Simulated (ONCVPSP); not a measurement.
## Which change was made? (No, ONCV)

nobelium (No), optimised norm-conserving Vanderbilt (ONCV), made with ONCVPSP 4.0.1 (PBE, scalar-relativistic). Core [Xe] 4f14 5d10 6s2, reference 5f14 6p6 7s2. Waves: 7s: rc 2.60 bohr, ncon 4, nbas 8, qcut 2.1 1/bohr, 2 projectors, debl 1.4 Ha; 6p: rc 1.65 bohr, ncon 3, nbas 7, qcut 4.7 1/bohr, 3 projectors, debl 1.4 Ha; d scattering state at 0.03 Ha: rc 2.45 bohr, ncon 4, nbas 7, qcut 3.8 1/bohr, 1 projector; 5f: rc 1.35 bohr, ncon 4, nbas 9, qcut 13 1/bohr, local. Local part: the f channel. Core correction: none.

In the d channel the program set the typed energies aside and used 0.050 Ha.

Cutoffs, loose and tight: the cutoffs (Ha) at which the residual kinetic energy of the hardest occupied pseudo-wave falls to 1 and 0.1 mHa per electron. They do not see the model core or the augmentation charge, which bear on the density cutoff. Test errors are all-electron minus pseudo excitation energies from the reference, over the configurations 5f14 6p6 7s1; 5f14 6p6 7s0; 5f13 6p6 7s0; 5f14 6p6 7s0 7p1; variants that change the core or the reference have their own tests.

The base gives: outcome: generated, projector energies reset by the program; cutoff, loose: 67 Ha; cutoff, tight: 76 Ha; bound ghosts: s, d; GHOST(+) flags above zero: p; largest test error (meV): +167.

After one change the result is: outcome: generated, projector energies reset by the program; cutoff, loose: 182 Ha; cutoff, tight: 223 Ha; bound ghosts: s; GHOST(+) flags above zero: p, d; largest test error (meV): +130. Which change was it?
A. s: qcut 1.4; p: qcut 3.1; d: qcut 2.5; f: qcut 8.7
B. s: qcut 1.6; p: qcut 3.5; d: qcut 2.8; f: qcut 9.6
C. s: qcut 1.8; p: qcut 3.9; d: qcut 3.2; f: qcut 10.8

A. The others give: s: qcut 1.6; p: qcut 3.5; d: qcut 2.8; f: qcut 9.6 → outcome: generated, projector energies reset by the program; cutoff, loose: 121 Ha; cutoff, tight: 193 Ha; bound ghosts: s; GHOST(+) flags above zero: p, d; largest test error (meV): +142 | s: qcut 1.8; p: qcut 3.9; d: qcut 3.2; f: qcut 10.8 → outcome: generated, projector energies reset by the program; cutoff, loose: 55 Ha; cutoff, tight: 125 Ha; bound ghosts: s; GHOST(+) flags above zero: p, d; largest test error (meV): +154.

Cost: 4 timed runs behind this needed 6.3 to 6.5 s of wall time each, on one thread (processor not recorded).
